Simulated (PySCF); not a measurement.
C$_{4}$H$_{6}$NO, charge -1, singlet, geometry from GFN2-xTB (a state made from the parent by changing its charge) (in this run its highest filled SCF level lies above zero, so its values depend strongly on the basis, on diffuse functions most of all); B3LYP/STO-3G in PySCF.

Input for PySCF:
```python
from pyscf import gto, scf, dft

mol = gto.M(
    atom='''
O     1.945746   -0.642932   -0.497521
C     0.764674   -0.348907   -0.254491
C     0.397484    1.111261    0.235292
C    -1.038416    0.952371    0.698138
C    -1.474949   -0.367404    0.001783
N    -0.294526   -1.097668   -0.352530
H     0.485093    1.793187   -0.616317
H     1.082038    1.444886    1.017485
H    -1.082434    0.827313    1.784098
H    -1.688154    1.789249    0.423157
H    -2.072455   -0.137728   -0.902710
H    -2.121127   -0.973696    0.657840
''',
    basis='sto-3g',
    charge=-1,
    spin=0,
    verbose=4,
    symmetry=True,
)

mf = dft.RKS(mol)
mf.xc = 'b3lyp'
mf.kernel()
mf.analyze()
```

**Question.** Predict the main parts of the log of this PySCF run.

**Answer.** 
```
PySCF version 2.14.0

[INPUT] verbose = 4
[INPUT] num. atoms = 12
[INPUT] num. electrons = 46
[INPUT] charge = -1
[INPUT] spin (= nelec alpha-beta = 2S) = 0
[INPUT] symmetry True subgroup None
[INPUT] Mole.unit = angstrom
[INPUT] Symbol           X                Y                Z      unit          X                Y                Z       unit  Magmom
[...]
nuclear repulsion = 228.812020369996
point group symmetry = C1
symmetry origin: [0. 0. 0.]
symmetry axis x: [1. 0. 0.]
symmetry axis y: [0. 1. 0.]
symmetry axis z: [0. 0. 1.]
num. orbitals of irrep A = 36
number of shells = 24
number of NR pGTOs = 108
number of NR cGTOs = 36
basis = sto-3g
ecp = {}

******** <class 'pyscf.dft.rks.RKS'> ********
method = RKS
initial guess = minao
damping factor = 0
level_shift factor = 0
DIIS = <class 'pyscf.scf.diis.CDIIS'>
diis_start_cycle = 1
diis_space = 8
diis_damp = 0
SCF conv_tol = 1e-09
SCF conv_tol_grad = None
SCF max_cycles = 50
direct_scf = True
direct_scf_tol = 1e-13
XC library pyscf.dft.libxc version 7.1.2
    S. Lehtola, C. Steigemann, M. J. T. Oliveira, and M. A. L. Marques,  SoftwareX 7, 1–5 (2018)
XC functionals = b3lyp
    P. J. Stephens, F. J. Devlin, C. F. Chabalowski, and M. J. Frisch,  J. Phys. Chem. 98, 11623 (1994)
radial grids:
    Treutler-Ahlrichs [JCP 102, 346 (1995); DOI:10.1063/1.469408] (M4) radial grids

becke partition: Becke, JCP 88, 2547 (1988); DOI:10.1063/1.454033
pruning grids: <function nwchem_prune>
grids dens level: 3
symmetrized grids: True
atomic radii adjust function: <function treutler_atomic_radii_adjust>
small_rho_cutoff = 0
Set gradient conv threshold to 3.16228e-05
Initial guess from minao.
tot grids = 143304
init E= -283.231567242162
[...]
cycle= 1 E= -282.026623287951  delta_E=  1.2  |g|= 0.712  |ddm|=  4.7
[...]
cycle= 2 E= -281.559136524658  delta_E= 0.467  |g|= 1.59  |ddm|=  2.9
[...]
cycle= 3 E= -282.163010716528  delta_E= -0.604  |g|= 0.406  |ddm|= 2.12
[...]
cycle= 4 E= -282.20709939397  delta_E= -0.0441  |g|= 0.15  |ddm|= 0.74
[...]
cycle= 5 E= -282.214507440669  delta_E= -0.00741  |g|= 0.0243  |ddm|= 0.222
[...]
cycle= 6 E= -282.214688737471  delta_E= -0.000181  |g|= 0.00289  |ddm|= 0.0376
[...]
cycle= 7 E= -282.214691394779  delta_E= -2.66e-06  |g|= 0.000541  |ddm|= 0.00496
[...]
cycle= 8 E= -282.214691498232  delta_E= -1.03e-07  |g|= 0.000126  |ddm|= 0.00102
[...]
cycle= 9 E= -282.214691502736  delta_E= -4.5e-09  |g|= 2.8e-05  |ddm|= 0.000172
[...]
cycle= 10 E= -282.214691502978  delta_E= -2.42e-10  |g|= 3.9e-06  |ddm|= 4.34e-05
[...]
Extra cycle  E= -282.214691502963  delta_E= 1.51e-11  |g|= 8.18e-06  |ddm|= 1.65e-05
converged SCF energy = -282.214691502963
**** SCF Summaries ****
Total Energy =                        -282.214691502962921
Nuclear Repulsion Energy =             228.812020369995594
One-electron Energy =                 -850.035690880307811
Two-electron Energy =                  339.008979007349296
Two-electron Coulomb Energy =          379.072971360224869
DFT Exchange-Correlation Energy =      -40.063992352875552
HOMO-LUMO gap [eV] =                     7.352325010286902
**** MO energy ****
[...]
 ** Mulliken pop on meta-lowdin orthogonal AOs  **
 ** Mulliken pop  **
[...]
 ** Mulliken atomic charges  **
charge of    0O =     -0.36517
charge of    1C =      0.05161
charge of    2C =     -0.14292
charge of    3C =     -0.09713
charge of    4C =     -0.02828
charge of    5N =     -0.41457
charge of    6H =      0.00384
charge of    7H =      0.00354
charge of    8H =      0.01165
charge of    9H =      0.00298
charge of   10H =     -0.01495
charge of   11H =     -0.01058

WARN: System has nonzero charge -1; the dipole moment is origin-dependent.
Location of origin: [0. 0. 0.]

Dipole moment(X, Y, Z, Debye): -2.59409,  3.42520,  1.59097
```
